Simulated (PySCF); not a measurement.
Compound: Au(SPMe3)(CN), C4H9AuNPS (singlet state).
Bonds: Au1–S2, Au1–C16, S2–P3, P3–C4, P3–C5, P3–C6, C16–N17. Hydrogens: H7, H8, H9 on C4; H10, H11, H12 on C5; H13, H14, H15 on C6.

Computed, not measured: PySCF, PBE0-D3(BJ)/def2-SVP geometry optimisation, gas phase, def2 core potentials past Kr.

Give the optimised bond lengths and angles.

```tsv
bond	length (Å)
Au1–S2	2.381
Au1–C16	1.966
S2–P3	2.015
P3–C4, P3–C5, P3–C6	1.810
C4–H7 and 8 like bonds	1.100
C16–N17	1.164
```

Bonds in one row agree within 0.01 Å and their mean is given. A selection of angles:
```tsv
angle	degrees
S2–Au1–C16	178.0
Au1–S2–P3	94.6
S2–P3–C4	113.5
S2–P3–C5	108.7
C4–P3–C5	106.8
P3–C4–H7	110.5
P3–C4–H8	108.7
H7–C4–H8	110.2
Au1–C16–N17	178.4
```

Dihedral angles: Au1–S2–P3–C4 61° (synclinal).

All 3 C–P bonds measure 1.809 to 1.810 Å. S2 (sulfur bonded to Au and P) is bent (angle 94.6°). P3 (phosphorus bonded to 3 C and S) is distorted tetrahedral (angles from 106.8° to 113.7°).

Point group: Cs (every atom within 0.08 Å of its image). Not checked by PBE0-D3(BJ)/def2-SVP frequencies.

The PBE0-D3(BJ)/def2-SVP geometry optimisation behind this (17 atoms in its input) took 4.9 min (wall time) on one thread of Arm Neoverse V2, with a peak memory of 0.83 GiB. The host was shared with other jobs.
